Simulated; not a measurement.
14-atom H-ended SiSn nanodots: computed trends

6 gas-phase species were relaxed and their properties computed with PBE0-D3(BJ)/def2-SVP // PBE-D3(BJ)/def2-SVP. The level after // gave the geometry.

Orbital energies are measured against the vacuum level. The ionisation energy is E(N − 1) − E(N) at the parent's geometry. The sites of the replaced atoms aren't shown; other arrangements give other values. In the def2 sets, heavy atoms carry core potentials.

A: Si14H20 nanodot (34 atoms, charge 0, multiplicity 1)
B: Si13Sn1H20 nanodot, form with Sn on one chosen set of sites (34 atoms, charge 0, multiplicity 1)
C: Si12Sn2H20 nanodot, form with Sn on one chosen set of sites (34 atoms, charge 0, multiplicity 1)
D: Si11Sn3H20 nanodot, form with Sn on one chosen set of sites (34 atoms, charge 0, multiplicity 1)
E: Si10Sn4H20 nanodot, form with Sn on one chosen set of sites (34 atoms, charge 0, multiplicity 1)
F: Si8Sn6H20 nanodot, form with Sn on one chosen set of sites (34 atoms, charge 0, multiplicity 1)

| species | HOMO (eV) | LUMO (eV) | HOMO–LUMO gap (eV) | vertical ionisation energy (Delta-SCF) (eV) | dipole moment (D) |
|---|---|---|---|---|---|
| A | -7.34 | -1.25 | 6.09 | 8.49 | 0.00 |
| B | -7.24 | -1.26 | 5.99 | 8.39 | 0.25 |
| C | -7.19 | -1.26 | 5.93 | 8.32 | 0.32 |
| D | -7.12 | -1.26 | 5.86 | 8.24 | 0.33 |
| E | -7.13 | -1.21 | 5.92 | 8.23 | 0.15 |
| F | -7.01 | -1.25 | 5.75 | 8.08 | 0.22 |

The HOMO runs from -7.34 eV (A) to -7.01 eV (F), a spread of 0.33 eV. The LUMO runs from -1.26 eV (D) to -1.21 eV (E), a spread of 0.05 eV. The HOMO–LUMO gap runs from 5.75 eV (F) to 6.09 eV (A), a spread of 0.34 eV. The vertical ionisation energy (Delta-SCF) runs from 8.08 eV (F) to 8.49 eV (A), a spread of 0.41 eV. The dipole moment runs from 0.00 D (A) to 0.33 D (D), a spread of 0.33 D. The vertical ionisation energy (Delta-SCF) plus ε(HOMO) averages 1.12 eV, a measure of how far orbital energies of this functional are from removal energies.

PBE-D3(BJ)/def2-SVP minus the first level at the same geometries, species by species (eV):

```csv
species,HOMO–LUMO gap,vertical ionisation energy (Delta-SCF)
A,-1.66,-0.50
B,-1.65,-0.48
C,-1.64,-0.48
D,-1.62,-0.47
E,-1.63,-0.48
F,-1.61,-0.46
```

The mean shift of the HOMO–LUMO gap is -1.64 eV. The mean shift of the vertical ionisation energy (Delta-SCF) is -0.48 eV. Orbital gaps move far more with the share of exact exchange than differences of total energies do.

Limits: lone species in the gas phase, one start for each with no search for lower structures at the DFT level, no frequency check at the DFT level, no zero-point, thermal or spin–orbit terms unless named.

Codes: unnamed code.
